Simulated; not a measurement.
Species: Es XCVIII. Configuration: [He].

Method: non-relativistic Kohn-Sham, PBE, spin-polarised, spherical densities, point nucleus; relativity is left out, which matters for an element this heavy; computed with a radial shooting solver on a logarithmic mesh with Libxc functionals.

Energy parts (Ry):
total: -19475.9994
kinetic: 19475.9027
electron-nucleus: -39077.6521
Hartree: 246.5611
exchange-correlation: -120.8110

Orbitals (lengths in bohr, moments of r in powers of bohr; <r^-3> diverges for s and p1/2; r(max) is where P^2 peaks):
orbital  occ.  eigenvalue (Ry)      <r>   r(max)      <r^2>  <r^-3>
1s          2        -9631.303  0.01521  0.01013  0.0003088       -
2s          0        -2380.691  0.06119  0.05332   0.004369       -
2p          0        -2370.625  0.05117  0.04091   0.003143   39040

The highest occupied level is 1s at -131041 eV. The density falls to 0.001 e/bohr^3 at r = 0.10 bohr. Summed over all electrons, <r^2> = 0.0006176 bohr^2, which gives a Langevin (diamagnetic) susceptibility term of -0.000489 x 10^-6 cm^3/mol. Virial ratio -V/T = 2.00000.

The calculation behind this took 0.07 s of wall time on one thread (processor not recorded).
